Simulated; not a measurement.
`[NH2][Al]([NH2])[O][SiH3]` + `BOC` → `BOC[SiH3]` + `[NH2][Al]([NH2])[OH]`  (formal exchange of groups at the Si–O bond)

Isolated molecules relaxed with PBE0-D4/def2-TZVP; ΔE leaves out vibrations. CBS: MP2 limit from def2 TZ/QZ plus the TZ coupled-cluster correction, frozen cores. This one scheme is used for every species. DFT in def2-TZVPP. B3LYP here is the variant with VWN-RPA as its local correlation; programs differ in this. HSE06 is defined as in plane-wave codes. One conformer a species, not always the lowest.

```csv
level,ΔE (kJ/mol),difference from CCSD(T)/CBS
LDA (SPW92),115.4,-16.7
PBE-D4,116.6,-15.5
revPBE-D4,114.7,-17.4
B97M-V,138.6,6.5
PBE0-D4,125.1,-7.0
B3LYP-D4,134.2,2.1
r2SCANh-D4,133.2,1.1
r2SCAN0-D4,135.5,3.4
HSE06-D4,125.0,-7.1
BHLYP-D4,145.4,13.3
CAM-B3LYP-D4,137.9,5.8
ωB97X-V,131.7,-0.4
ωB97M-V,130.6,-1.5
B2PLYP,137.2,5.1
PBE-QIDH,133.6,1.5
PBE,117.4,-14.7
revPBE,118.0,-14.1
BLYP,129.8,-2.3
r2SCAN,131.6,-0.5
PBE0,125.6,-6.5
B3LYP,135.7,3.6
r2SCANh,133.2,1.1
r2SCAN0,135.5,3.4
BHLYP,145.7,13.6
CAM-B3LYP,138.3,6.2
LC-ωPBE,128.9,-3.2
RPA@PBE/def2-TZVPP,133.2,1.1
HF/def2-SVP,155.8,23.7
MP2/def2-SVP,136.4,4.3
CCSD/def2-SVP,136.7,4.6
CCSD(T)/def2-SVP,134.1,2.0
HF/def2-TZVPP,159.6,27.5
MP2/def2-TZVPP,135.9,3.8
CCSD/def2-TZVPP,137.3,5.2
HF/def2-QZVPP,161.2,29.1
MP2/def2-QZVPP,135.5,3.4
SCS-MP2/def2-QZVPP,140.0,7.9
HF/CBS(def2),161.4,29.3
MP2/CBS(def2),134.3,2.2
CCSD/CBS(def2),135.7,3.6
CCSD(T)/CBS,132.1,0
```

Largest T1 diagnostic among the species: 0.014.

From BLYP to BHLYP (50 % exact exchange), in def2-TZVPP and without D4, ΔE moves by +15.9 kJ/mol. Leaving LDA and LC-ωPBE aside and taking each functional with its dispersion term where it has one, the values spread over 30.8 kJ/mol, from revPBE-D4 to BHLYP-D4. In def2-TZVPP, CCSD(T) changes the Hartree–Fock value by −25.9 kJ/mol (the triples alone add −3.6 kJ/mol) and MP2 changes it by −23.7 kJ/mol.

CCSD(T)/CBS has its own doubt, a few kJ/mol and more with outer-core shells, so smaller differences from it don't rank the levels.

Wall times of runs on species here (8 to 12 atoms): revPBE-D4/def2-TZVPP single point (4 runs), 0.75 to 2.8 s each on 2 to 4 threads; BHLYP-D4/def2-TZVPP single point (4 runs), 0.95 to 3.7 s each on 2 to 4 threads; HSE06-D4/def2-TZVPP single point, 3.7 s on 4 threads; B97M-V/def2-TZVPP single point (4 runs), 2.9 to 13 s each on 2 to 4 threads; MP2/def2-QZVPP single point (3 runs), 5 to 30 s each on 2 to 4 threads; PBE0-D4/def2-TZVP vibrational analysis (4 runs), 28 s to 2.8 min each on 2 to 4 threads. The processor was Arm Neoverse V1 (where recorded). Some hosts were shared with other jobs. The program was a development build.
